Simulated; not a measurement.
Al2(mu-F)2(Br)4 (Al2Br4F2), SMILES [F][Al]([Br])[Br].[F][Al]([Br])[Br] (of the two monomers; the molecule is their bridged dimer), neutral, multiplicity 1. Atoms are numbered in the order given.

```xyz
8

Al     0.0000     0.0000     1.4113
Al     0.0000     0.0000    -1.4113
F     -1.1719     0.0000     0.0000
Br     0.0000     1.9855     2.4370
Br     0.0000    -1.9855     2.4370
F      1.1719     0.0000     0.0000
Br     0.0000     1.9855    -2.4370
Br     0.0000    -1.9855    -2.4370
```
Charge 0, spin multiplicity 1.

Coordinates come from a B3LYP-D3(BJ)/def2-SVP optimisation. The isomer is the one that the SMILES or the coordinates give; other isomers of the formula were not compared.

Two levels are set side by side: PBE-D3(BJ)/def2-SVP and B3LYP-D3(BJ)/def2-SVP. Each level has its own optimised geometry; the coordinates shown are those of the second. Differences are taken from unrounded values.

```
quantity              B3LYP-D3(BJ)  PBE-D3(BJ)  PBE-D3(BJ) minus B3LYP-D3(BJ)
--------------------  ------------  ----------  -----------------------------
mean bond length (Å)         2.122       2.133                          0.011
bond Al1–Al2 (Å)             2.823       2.833                          0.010
bond Al1–F3 (Å)              1.834       1.849                          0.015
bond Al1–Br4 (Å)             2.235       2.242                          0.007
bond Al1–Br5 (Å)             2.235       2.242                          0.007
bond Al1–F6 (Å)              1.834       1.849                          0.015
bond Al2–F3 (Å)              1.834       1.849                          0.015
bond Al2–F6 (Å)              1.834       1.849                          0.015
bond Al2–Br7 (Å)             2.235       2.242                          0.007
bond Al2–Br8 (Å)             2.235       2.242                          0.007
```

GGA bonds tend to be longer and softer than those of functionals with exact exchange. Differences between two approximate levels are no errors against the true value.
